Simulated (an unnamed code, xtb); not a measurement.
One start relaxed at several levels (xtb for GFN2-xTB, else the unnamed code in def2-TZVP; the unnamed code runs restricted): C2H10OSi2 (intended: SMILES C[SiH2][Si@@H](C)O), H14 moved onto O5.

```xyz
15

C      0.5491     1.4983    -1.4393
Si    -0.2554    -0.1844    -1.3847
Si    -0.4303    -0.8451     0.7407
C      1.2722    -0.9224     1.5009
O     -1.3940     0.2759     1.6120
H      0.6314     1.8343    -2.4932
H      1.5615     1.4383    -0.9897
H     -0.0677     2.2210    -0.8668
H     -1.5952    -0.1081    -1.9852
H      0.5691    -1.1468    -2.1298
H     -1.0517    -2.1768     0.7924
H      1.8985    -1.6394     0.9316
H      1.1911    -1.2572     2.5554
H     -0.5904     0.7954     1.9651
H     -2.2883     0.2171     1.1908
```
Charge 0, spin multiplicity 1.

Bonds are judged by distance (1.2 times the sum of covalent radii, 1.32 for bridging hydrogen, 1.5 where pieces are held stiffly; atoms across a flat four-ring of two O, N, S or halogen bridges, and doubly bridged s-block atoms, are not joined).

```tsv
level	first stationary point	lowering from it (kcal/mol)	final structure	point group	C–Si bonds (Å)	Si–Si bonds (Å)	C–H bonds (Å)	lowest mode (cm⁻¹)	rough cost (core-s, shared machine)
GFN2-xTB	minimum of the loosely bound pieces	0.0	complex of C2H8Si2 + H2O (closest contact Si···O 2.8 Å), C=[SiH][SiH2]C.O	C1	1.762 to 1.897	2.293	1.078 to 1.087	27	-
PBE	minimum of the loosely bound pieces	0.0	complex of C2H8Si2 + H2O (closest contact C···H 2.3 Å), C=[SiH][SiH2]C.O	C1	1.728 to 1.880	2.341	1.092 to 1.100	41	600
B3LYP (VWN5)	minimum of the loosely bound pieces	0.0	complex of C2H8Si2 + H2O (closest contact H···H 2.4 Å), C=[SiH][SiH2]C.O	C1	1.716 to 1.876	2.344	1.084 to 1.092	42	900
```

Distances between the pieces and their soft modes are only loosely converged.
GFN2-xTB: Another start of this set ends 39.6 kcal/mol lower at this level (C[C@@H](O)[SiH2][SiH3]; C1).
PBE: Another start of this set ends 61.9 kcal/mol lower at this level (the intended structure, SMILES C[SiH2][Si@@H](C)O; C1).
B3LYP (VWN5): Another start of this set ends 64.5 kcal/mol lower at this level (the intended structure, SMILES C[SiH2][Si@@H](C)O; C1).
